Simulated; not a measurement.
A nudged elastic band was laid between two geometries of CH₃AsO₂ (7 atoms, charge 0, multiplicity 1).

The calculation used an electronic-structure code, RKS PBE/def2-SVP.

```
movable images  : 7
climbing image  : yes
spring          : 5.0 eV/Å²
optimiser       : quadratic models (default)
start path      : IDPP
force threshold : 0.05 eV/Å
iteration limit : 60
end points      : relaxed
```

Image 0:

```xyz
7
Properties=species:S:1:pos:R:3
O -1.325 0.190 -1.348
C -0.933 0.730 -0.343
As 0.851 0.302 0.534
O 1.039 -1.372 -0.154
H -1.514 1.565 0.169
H 0.107 -0.137 1.815
H 1.836 -1.346 -0.718
```

Image 8:

```xyz
7
Properties=species:S:1:pos:R:3
O -0.897 0.052 -1.279
C -0.655 0.725 -0.296
As 0.996 0.267 0.796
O 1.345 -1.161 -0.243
H -1.313 1.590 0.008
H 0.004 -0.342 1.846
H 0.581 -1.199 -0.877
```

Task: What changes between the two ends?

Result: No bond is made or broken. The dihedral H6–As3–O4–H7 goes from -153 to 83°.

Task: Give the energies along the band, and the barrier.

Result: The run converged. The highest image is number 3 of 0 to 8, 0.3 kcal/mol above the first end and 4.3 kcal/mol above the last; the last end lies 4.0 kcal/mol below the first. A vibrational analysis at the climbing image gives one clearly imaginary mode, 224i cm⁻¹: a first-order saddle point.

| image | path coordinate (Å) | energy (kcal/mol) | dihedral H6–As3–O4–H7 (°) |
| --- | --- | --- | --- |
| 0 | 0.00 | 0.0 | -153 |
| 1 | 0.19 | 0.1 | -166 |
| 2 | 0.39 | 0.2 | -179 |
| 3 | 0.58 | 0.3 | 167 |
| 4 | 0.79 | 0.1 | 151 |
| 5 | 1.00 | -0.7 | 133 |
| 6 | 1.22 | -2.0 | 115 |
| 7 | 1.43 | -3.4 | 98 |
| 8 | 1.64 | -4.0 | 83 |

Task: What is the geometry of the highest image?

Result: 
```xyz
7
Properties=species:S:1:pos:R:3:forces:R:3
O -1.077 0.180 -1.394 0.00 0.00 -0.01
C -0.811 0.744 -0.360 0.01 0.01 0.00
As 0.877 0.279 0.688 -0.01 -0.01 0.00
O 1.063 -1.397 -0.003 0.00 0.00 0.01
H -1.437 1.605 0.042 0.00 -0.01 0.00
H 0.032 -0.192 1.890 0.00 0.00 0.00
H 1.414 -1.287 -0.908 0.00 0.00 -0.01
```

Task: What are the harmonic wavenumbers there?

Result: 224i, 140, 169, 330, 511, 585, 642, 771, 877, 1034, 1298, 1769, 2109, 2732, 3699 cm⁻¹.

The run took 86 s on 1 thread of Intel(R) Xeon(R) Platinum 8488C (Sapphire Rapids) (shared host), peak memory 0.27 GiB.
